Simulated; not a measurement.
Consider the ligand exchange at the Si–C bond: `O=COC[SiH3]` + `N[SiH](N)Cl` → `N[SiH](Cl)N[SiH3]` + `COC=O`.

Program: an electronic-structure code. Geometries: PBE0-D4/def2-TZVP. ΔE: electronic, gas phase. CBS: MP2 limit from def2 TZ/QZ plus the TZ coupled-cluster correction, frozen cores. DFT in def2-TZVPP. Each species was taken in one conformer, which may not be the lowest.

Is it downhill or uphill in electronic energy at CCSD(T)/CBS, and by how much? (Estimate.)

The calculation gave: Downhill: ΔE = -17.8 kcal/mol.

What do these levels give: PBE-D4, PBE0-D4, MP2/def2-TZVPP, SCS-MP2/def2-TZVPP, SCS-MP2/def2-QZVPP, CCSD/CBS(def2)? (Estimate.)

Computed: PBE-D4 -15.1, PBE0-D4 -16.5, MP2/def2-TZVPP -18.7, SCS-MP2/def2-TZVPP -19.0, SCS-MP2/def2-QZVPP -18.9, CCSD/CBS(def2) -18.0 kcal/mol.

Largest T1 diagnostic among the species: 0.015.

From PBE to PBE0 (25 % exact exchange), in def2-TZVPP and without D4, ΔE moves by −1.4 kcal/mol. The D4 term adds −0.9 kcal/mol with B3LYP and −0.5 kcal/mol with PBE0; it sums over pairs of atoms, weighted by their polarisabilities, and B3LYP, whose exchange is more repulsive, gets the larger term. In def2-TZVPP, CCSD(T) changes the Hartree–Fock value by +2.1 kcal/mol (the triples alone add +0.3 kcal/mol) and MP2 changes it by +1.3 kcal/mol.

B3LYP here is the variant with VWN-RPA as its local correlation; programs differ in this.

Wall times of runs on species here (8 to 12 atoms): PBE-D4/def2-TZVPP single point (4 runs), 1 to 3.6 s each on 2 to 4 threads; PBE0-D4/def2-TZVP vibrational analysis (2 runs), 68 s to 2.4 min each on 2 threads. They ran on AMD EPYC 7R43 or AMD EPYC 9R45 (where recorded). Some hosts were shared, so the times are rough. The program was a development build.
